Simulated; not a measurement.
Program: an electronic-structure code. Geometries: PBE0-D4/def2-TZVP. ΔE: electronic, gas phase. CBS: MP2 limit from def2 TZ/QZ plus the TZ coupled-cluster correction, frozen cores. DFT in def2-TZVPP. For Ge, Se outer-core shells are correlated without core-valence functions, which leaves a few kJ/mol of doubt a bond. Scalar relativity is left out up to krypton. Each species was taken in one conformer, which may not be the lowest. Close contacts that the SMILES don't draw, and that count in the energies: S···B 2.11 Å in `BCS[SiH](F)Cl`.

Consider the redistribution: `BCS[SiH](F)Cl` + `C[Se][GeH2][F]` → `C[Se][SiH](F)Cl` + `BC[S][GeH2][F]`.

`BCS[SiH](F)Cl`:

Cartesian coordinates in Å:
```
B -0.321 0.831 -1.168
C 0.517 1.443 -0.018
S -0.856 0.545 0.853
Si -0.238 -1.501 0.739
F -0.690 -2.135 2.124
Cl 1.779 -1.679 0.586
H -1.180 1.460 -1.708
H 0.017 -0.236 -1.607
H 1.482 1.044 0.278
H 0.396 2.490 0.247
H -0.904 -2.261 -0.326
```

`C[Se][GeH2][F]`:

Z-matrix (Å, degrees):
```
C
Se 1 1.958
H 1 1.089 2 106.1
H 1 1.088 2 110.4 3 -118.6
H 1 1.087 2 110.1 3 118.7
Ge 2 2.320 1 96.8 3 175.9
F 6 1.746 2 109.5 1 71.0
H 6 1.532 2 109.6 1 -172.4
H 6 1.536 2 111.6 1 -43.7
```

`C[Se][SiH](F)Cl`:

Cartesian coordinates in Å:
```
C 0.354 -1.530 -0.299
Se -0.915 -0.292 -1.135
Si -0.340 1.468 0.130
F -1.293 2.669 -0.284
Cl -0.591 1.097 2.124
H 0.258 -2.467 -0.844
H 1.372 -1.158 -0.395
H 0.093 -1.680 0.746
H 1.063 1.893 -0.044
```

`BC[S][GeH2][F]`:

Cartesian coordinates in Å:
```
B 0.124 -0.621 -2.278
C 0.273 -0.102 -0.822
S -0.953 -0.769 0.344
Ge -0.357 0.300 2.158
F -0.646 2.006 1.914
H -0.792 -1.305 -2.627
H 0.956 -0.292 -3.072
H 0.177 0.992 -0.884
H 1.295 -0.282 -0.467
H 1.157 0.215 2.401
H -1.234 -0.141 3.333
```

| level | ΔE (kJ/mol) |
| --- | --- |
| PBE-D4 | 50.3 |
| CCSD/CBS(def2) | 27.3 |

Task: What does CCSD(T)/CBS give? (Estimate.)

Result: the program gave: +35.4 kJ/mol. The listed levels differ from it by 14.9, -8.1 kJ/mol.

Largest T1 diagnostic among the species: 0.012.

In def2-TZVPP, CCSD(T) changes the Hartree–Fock value by +43.3 kJ/mol (the triples alone add +8.1 kJ/mol) and MP2 changes it by +49.6 kJ/mol. From PBE to PBE0 (25 % exact exchange), in def2-TZVPP and without D4, ΔE moves by −5.6 kJ/mol.

CCSD(T)/CBS has its own doubt, a few kJ/mol and more with outer-core shells, so smaller differences from it don't rank the levels.

Wall-clock times of runs on species here (9 to 11 atoms): PBE-D4/def2-TZVPP single point (4 runs), 1.9 to 4.8 s each; PBE0-D4/def2-TZVPP single point (4 runs), 2.9 to 7 s each; PBE0-D4/def2-TZVP relaxation (4 runs), 24 to 99 s each; PBE0-D4/def2-TZVP vibrational analysis (3 runs), 93 s to 5.1 min each; CCSD(T)/def2-TZVPP single point (4 runs), 93 s to 7.1 min each. They ran on 4 threads of various Arm Neoverse and Intel Xeon processors (where recorded). Some hosts were shared, so the times are rough. The program was a development build.
